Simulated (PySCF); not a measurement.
Order these species by their calculated properties.

All species are isolated and taken at one optimised geometry, non-relativistic unless stated. Electronic properties by PySCF.

Dipoles, sizes and rotational constants follow the conformer. The torsions of the flexible species, by atom-mapped SMILES:
- `[O:1]=[C:2]([O:3][C:4](=[O:5])[C:6]([F:7])([F:8])[F:9])[C:10]([F:11])([F:12])[F:13]`: O1–C2–O3–C4 1°, C2–O3–C4–O5 1°, O3–C4–C6–F7 -60°, O1–C2–C10–F11 120°
- `[CH:1]#[C:2][CH2:3][P@@:4]([CH3:5])(=[O:6])[CH:7]=[CH2:8]`: C2–C3–P4–C5 55°, C3–P4–C7–C8 -125°
- `[CH3:1][C:2](=[O:3])[NH:4][SiH2:5][CH2:6][N:7]([CH3:8])[SiH3:9]`: C1–C2–N4–Si5 -179°, C2–N4–Si5–C6 -65°, N4–Si5–C6–N7 -151°, Si5–C6–N7–C8 -63°
- `[CH:1]#[C:2][Si@@:3]1([CH3:4])[SiH2:5][SiH2:6][Si@@H:7]1[OH:8]`: H–O8–Si7–Si6 -173°
- `[CH:1]#[C:2][Si@@H:3]1[SiH2:4][SiH2:5][Si@@H:6]1[O:7][CH3:8]`: Si5–Si6–O7–C8 -163°
- `[CH3:1][CH2:2]/[CH:3]=[C:4](/[CH:5]=[CH:6]/[F:7])[CH2:8][F:9]`: C1–C2–C3–C4 103°, C3–C4–C5–C6 -174°, C3–C4–C8–F9 116°
- `[O:1]=[S:2](=[O:3])([F:4])[NH:5][S:6](=[O:7])(=[O:8])[CH:9]([F:10])[F:11]`: O1–S2–N5–S6 -33°, S2–N5–S6–O7 -41°, N5–S6–C9–F10 24°
- `[CH3:1][N:2]([CH3:3])[C:4]1=[CH:5][CH2:6][CH2:7][CH:8]=[C:9]1[Cl:10]`: C1–N2–C4–C5 13°
- `[CH2:1]=[C:2]([F:3])[Si:4]1([O:5][SiH3:6])[SiH2:7][O:8][SiH2:9]1`: C1–C2–Si4–O5 -1°, C2–Si4–O5–Si6 -174°
- `[N:1]#[C:2][CH2:3]/[CH:4]=[CH:5]\[CH:6]=[CH:7]/[C:8]([F:9])([F:10])[F:11]`: C2–C3–C4–C5 -111°, C4–C5–C6–C7 -173°, C6–C7–C8–F9 178°
- `[CH2:1]=[C:2]=[CH:3][CH2:4][C@H:5]([CH3:6])[CH:7]([F:8])[F:9]`: C2–C3–C4–C5 -115°, C3–C4–C5–C6 -174°, C4–C5–C7–F8 -173°

Problem. Rank by dipole moment, lowest first (PBE0/pcSseg-1 at GFN2-xTB geometries).
A. `C#C[Si@@H]1[SiH2][SiH2][Si@@H]1OC`
B. `CC(=O)N[SiH2]CN(C)[SiH3]`
C. `O=C(OC(=O)C(F)(F)F)C(F)(F)F`
D. `C#CC[P@@](C)(=O)C=C`
E. `[Si@@]1([Si@H]([SiH2][SiH2]1)O)(C#C)C`

Solution. C (1.03 D), A (1.20 D), E (1.80 D), B (2.85 D), D (3.33 D).

Problem. Give the two extremes of that set in atomic units.

Solution. `O=C(OC(=O)C(F)(F)F)C(F)(F)F`: 0.40 au; `C#CC[P@@](C)(=O)C=C`: 1.31 au.

Problem. Rank by HOMO energy, lowest first (PBE0/pcSseg-1 at GFN2-xTB geometries).
A. `C#CC[P@@](C)(=O)C=C`
B. `CN(C)C1=CCCC=C1Cl`
C. `CC/C=C(/C=C/F)CF`
D. `[Si@H]1(O)[SiH2][SiH2][Si@]1(C)C#C`
E. `O=S(=O)(F)NS(=O)(=O)C(F)F`
F. `Cc1ccc(C)[nH]1`

Solution. E (-9.88 eV), A (-7.50 eV), D (-6.90 eV), C (-6.62 eV), B (-5.69 eV), F (-5.53 eV).

Problem. Rank by HOMO–LUMO gap, highest first (PBE0/pcSseg-1 at GFN2-xTB geometries).
A. `N#CC/C=C\C=C/C(F)(F)F`
B. `CN(C)C1=CCCC=C1Cl`
C. `C=C(F)[Si]1(O[SiH3])[SiH2]O[SiH2]1`
D. `C#CC#CC(C)=O`
E. `C([SiH2]NC(=O)C)N(C)[SiH3]`

Solution. E (6.41 eV), C (6.06 eV), A (5.65 eV), D (5.45 eV), B (4.98 eV).

Problem. Rank by smallest rotational constant, highest first (GFN2-xTB).
A. `CC(C)=C(C)C#N`
B. `N#CC/C=C\C=C/C(F)(F)F`
C. `C#C[Si@@H]1[SiH2][SiH2][Si@@H]1OC`
D. `C=C=CC[C@H](C)C(F)F`
E. `CC/C=C(/C=C/F)CF`

Solution. A (1.435 GHz), D (0.808 GHz), E (0.637 GHz), C (0.585 GHz), B (0.395 GHz).

Cost: 14 timed runs behind this (PBE0/pcSseg-1 NMR shielding; inputs of 11 to 23 atoms) needed 18 s to 2 min of wall time each (median 54 s), on one thread of various Arm Neoverse and Intel Xeon processors (where recorded). Some hosts were shared with other jobs, which can slow a run.
